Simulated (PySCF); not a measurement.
Precursor series Ta Cl-OH. Gas-phase values, no solvent. One relaxed conformer stands for each flexible species; it need not be the lowest. In the def2 sets, heavy atoms carry core potentials. All members: neutral, multiplicity 1. Level: B3LYP-D3(BJ)/def2-TZVP // BP86-D3(BJ)/def2-SVP (PySCF), beside PBE-D3(BJ)/def2-TZVP // BP86-D3(BJ)/def2-SVP (PySCF) at the same geometries. B3LYP has the VWN-RPA correlation part, as in Gaussian.  Orbital energies are measured against the vacuum level.

```tsv
species	LUMO, PBE (eV)	LUMO, B3LYP-D3(BJ) (eV)
[Ta(Cl)5]	-4.49	-4.03
[Ta(Cl)4(OH)]	-3.62	-3.13
[Ta(Cl)3(OH)2]	-3.39	withheld
[Ta(Cl)2(OH)3]	-2.60	-2.06
[Ta(OH)5]	-1.83	-1.25
```

Q: Fit y = a + b·x, y being the LUMO at the first level, to the 4 complete rows by least squares, with x = the PBE value in eV. Give a, b and the rms residual, and predict the withheld value.

A: Means of the 4 rows: x̄ = -3.135, ȳ = -2.6175 eV. Σ(x − x̄)² = 4.0605 and Σ(x − x̄)(y − ȳ) = 4.2454, so b = 1.046 and a = ȳ − b·x̄ = 0.662 eV. The rms residual is 0.004 eV. At x = -3.39 the line gives -2.88 eV. The run for [Ta(Cl)3(OH)2] gave -2.89 eV, so the line agrees to within about 0.01 eV, the rounding step of the tabulated values.

Codes: PySCF.
